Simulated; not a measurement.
Family: H-ended zinc-blende InP [110] rods of face-fused cages. Gas-phase values, no solvent. Each species was relaxed from one start; no search for lower structures was made at this level. In the def2 sets, heavy atoms carry core potentials.

Level of theory: the program with PBE-D3(BJ)/def2-SVP. All candidates: neutral, multiplicity 1.

```json
{
  "vertical ionisation energy (Delta-SCF)": "5.74 eV",
  "HOMO": "-4.43 eV",
  "vertical electron affinity (Delta-SCF)": "2.52 eV"
}
```

Problem. Identify which member has these values.
A. In15P15H36 rod of 6 cages
B. In19P19H44 rod of 8 cages
C. In23P23H52 rod of 10 cages

Solution. C, In23P23H52 rod of 10 cages. The others give In19P19H44 rod of 8 cages: 5.99 eV, -4.62 eV, 2.24 eV; In15P15H36 rod of 6 cages: 6.30 eV, -4.85 eV, 1.90 eV
